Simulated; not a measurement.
Reactions of CH3F3OSi, SMILES `OC(F)[SiH](F)F`.

Calculated with an electronic-structure code (gas phase, PBE0-D4/def2-TZVP geometries, no zero-point term in ΔE). CBS: MP2 limit from def2 TZ/QZ plus the TZ coupled-cluster correction, frozen cores. This one scheme is used for every species. Double bonds are as drawn, so ΔE can hold a change between cis and trans. DFT in def2-TZVPP. For Br outer-core shells are correlated without core-valence functions, which leaves a few kJ/mol of doubt a bond. Scalar relativity is left out up to krypton. Each species was taken in one conformer, which may not be the lowest. Close contacts that the SMILES don't draw, and that count in the energies: N···B 1.92 Å in `B/C=N\BO`; N···B 1.97 Å in `B/C=N\BF`.

```csv
reaction,MP2/CBS(def2) (eV),r2SCAN-D4 (eV),B2PLYP (eV),CCSD/CBS(def2) (eV)
`OC(F)[SiH](F)F` + ethylene → `F[SiH2]F` + `C=CC(O)F`,-0.16,-0.12,-0.12,-0.13
`OC(F)[SiH](F)F` + `N[SiH](O)O` → `O[SiH](O)N[SiH](F)F` + `OCF`,-1.24,-1.19,-1.18,-1.22
`OC(F)[SiH](F)F` + H₂S → `F[SiH](F)S` + `OCF`,-1.01,-0.96,-0.94,-0.94
`OC(F)[SiH](F)F` + CH₃NH₂ → `CNC(O)F` + `F[SiH2]F`,-0.15,-0.14,-0.13,-0.13
`OC(F)[SiH](F)F` + propene → `C=CC[SiH](F)F` + `OCF`,-0.43,-0.37,-0.36,-0.38
`OC(F)[SiH](F)F` + HBr → `F[SiH](F)Br` + `OCF`,-1.40,-1.30,-1.30,-1.32
`OC(F)[SiH](F)F` + `N[SiH2]F` → `F[SiH2]N[SiH](F)F` + `OCF`,-1.18,-1.11,-1.13,-1.16
`OC(F)[SiH](F)F` + `B/C=N\BO` → `O[C@@H](F)[Si@H](O)F` + `B/C=N\BF`,0.26,0.20,0.21,0.23
```

Give the CCSD(T)/CBS values in the same order. (Best estimate.)

Computed: -0.13, -1.20, -0.94, -0.13, -0.39, -1.32, -1.15, 0.23 eV.

Largest T1 diagnostic: 0.016, for `B/C=N\BF`.

Wall-clock times of runs on species here (2 to 12 atoms): PBE0-D4/def2-TZVPP single point (20 runs), 0.25 to 6 s each on 2 to 4 threads, plus one NVIDIA H100 GPU for one of the runs; PBE0-D4/def2-TZVP vibrational analysis (16 runs), 2.9 s to 5.9 min each on 2 to 4 threads. They ran on various AMD EPYC and Arm Neoverse processors (where recorded). Some hosts and some GPUs were shared, so the times are rough. The program was a development build.
